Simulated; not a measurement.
One change: `CN(C)C=O` becomes `CN(C)[Si]N`.

PBE0-D4/def2-TZVP geometries, multiplicity 1. Each molecule was computed in one conformer, which needn't be the lowest.

```csv
property,`CN(C)C=O`
size of the dipole moment (PBE/def2-TZVPP) / D,3.88
size of the dipole moment (B3LYP/def2-TZVPP) / D,4.00
HOMO–LUMO gap (ωB97M-V/def2-TZVPP) / eV,11.84
HOMO energy (ωB97M-V/def2-TZVPP) / eV,-9.37
size of the dipole moment (ωB97M-V/def2-TZVPP) / D,3.97
HOMO–LUMO gap (PBE0/def2-TZVPP) / eV,7.78
```

What does the change do to each property? (An estimate is asked.)

The calculation gave: 
```csv
property,`CN(C)[Si]N`,shift
size of the dipole moment (PBE/def2-TZVPP) / D,2.15,-1.73
size of the dipole moment (B3LYP/def2-TZVPP) / D,2.02,-1.98
HOMO–LUMO gap (ωB97M-V/def2-TZVPP) / eV,9.96,-1.88
HOMO energy (ωB97M-V/def2-TZVPP) / eV,-8.40,0.97
size of the dipole moment (ωB97M-V/def2-TZVPP) / D,1.96,-2.01
HOMO–LUMO gap (PBE0/def2-TZVPP) / eV,5.93,-1.85
```

With PBE0 the HOMO rises by 0.88 eV and the LUMO falls by 0.98 eV, so the gap narrows by about 1.86 eV. PBE moves the HOMO by 0.64 eV and ωB97M-V by 0.97 eV. The zero-point energy changes by 16.8 kJ/mol with +3 modes. Dipoles are sizes alone; their direction can turn.

B3LYP here is the variant with VWN-RPA as its local correlation; programs differ in this.

Positive LUMOs are unbound, so they and the gaps depend on the basis.

Wall times of runs on species here (12 to 13 atoms): PBE0-D4/def2-TZVPP single point (2 runs), 2.5 to 4 s each; B97M-V/def2-TZVPP single point (2 runs), 7 to 13 s each; PBE0-D4/def2-TZVP relaxation (2 runs), 18 to 41 s each; PBE0-D4/def2-TZVP vibrational analysis (2 runs), 1.8 to 3.4 min each. They ran on 4 threads of Arm Neoverse V1 or Arm Neoverse V2. The hosts were shared, so the times are rough. The program was a development build.
